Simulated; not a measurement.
Reactions of CH$_{6}$GeSe, SMILES `C[Se][GeH3]`.

Computed with an electronic-structure code on PBE0-D4/def2-TZVP structures; ΔE is electronic, products minus reactants. CCSD(T)/CBS is the MP2 limit (def2-TZVPP, def2-QZVPP) plus CCSD(T) − MP2 in def2-TZVPP, frozen cores. Elements past krypton have def2 core potentials. For Ge, Se, Sn outer-core shells are correlated without core-valence functions, which leaves a few kJ/mol of doubt a bond. Scalar relativity is left out up to krypton. Each species was taken in one conformer, which may not be the lowest.

Problem. Order these by ΔE at CCSD(T)/CBS, lowest first. (Estimate.)
A. `C[Se][GeH3]` + `CO[SiH3]` → `CO[SiH2][Se]C` + GeH₄
B. `C[Se][GeH3]` + `OCF` → `C[Se]C(O)F` + GeH₄
C. `C[Se][GeH3]` + `CNC[SiH2]Cl` → `CN[CH2][GeH3]` + `C[Se][SiH2]Cl`
D. `C[Se][GeH3]` + `C=C[SiH](O)O` → `O[SiH](O)/C=[CH]\[GeH3]` + `C[SeH]`
E. `C[Se][GeH3]` + `C[O][Ge]([CH3])([NH2])[Cl]` → `C[O][Ge]([CH3])([Cl])[Se]C` + `[NH2][GeH3]`
F. `C[Se][GeH3]` + `NB(O)F` → `NB(F)[O][GeH3]` + `C[SeH]`
G. `C[Se][GeH3]` + `C[O][SnH2][NH2]` → `C[NH][SnH2][O]C` + `[GeH3][SeH]`

Solution. A (-17.4 kJ/mol), C (-2.8 kJ/mol), E (+10.7 kJ/mol), F (+22.0 kJ/mol), G (+38.0 kJ/mol), D (+76.6 kJ/mol), B (+101.1 kJ/mol).

Largest T1 diagnostic: 0.013, for `C[O][SnH2][NH2]`.

Wall-clock times of runs on species here: PBE0-D4/def2-TZVP vibrational analysis (12 runs), 17 s to 20 min each. They ran on 2 to 4 threads of various Arm Neoverse processors (where recorded), plus one NVIDIA H100 GPU for one of the runs. Some shared hosts and GPUs; development build.
